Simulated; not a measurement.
Reactions of C2H9NOSi (`COC(N)[SiH3]`).

Calculated with an electronic-structure code (gas phase, PBE0-D4/def2-TZVP geometries, no zero-point term in ΔE). CCSD(T)/CBS is the MP2 limit (def2-TZVPP, def2-QZVPP) plus CCSD(T) − MP2 in def2-TZVPP, frozen cores. This one scheme is used for every species. Scalar relativity is left out up to krypton. Each species was taken in one conformer, which may not be the lowest.

**Question.** Order these by ΔE at CCSD(T)/CBS, lowest first. (An estimate is asked.)
A. `COC(N)[SiH3]` + `CB(O)[SiH3]` → `CB(O)[SiH2][SiH3]` + `COCN`
B. `COC(N)[SiH3]` + H₂S → `NC([SiH3])S` + CH₃OH
C. `COC(N)[SiH3]` → `CN(C)[SiH2]O`
D. `COC(N)[SiH3]` + `C=CS` → `C=CS[SiH3]` + `COCN`
E. `COC(N)[SiH3]` + `O[CH2][ZnH]` → `[SiH3]O[CH2][ZnH]` + `COCN`
F. `COC(N)[SiH3]` + CH₃NH₂ → `CNC(N)[SiH3]` + CH₃OH

**Answer.** C (-256.7 kJ/mol), E (-126.1 kJ/mol), D (-85.1 kJ/mol), A (-38.7 kJ/mol), B (-18.3 kJ/mol), F (-6.6 kJ/mol).

Largest T1 diagnostic: 0.014, for `O[CH2][ZnH]`.

Wall-clock times of runs on species here: CCSD(T)/def2-TZVPP single point (12 runs), 0.3 s to 17 min each. They ran on 2 to 4 threads of various AMD EPYC, Arm Neoverse and Intel Xeon processors (where recorded), plus one NVIDIA H100 GPU for one of the runs. Some shared hosts and GPUs; development build.
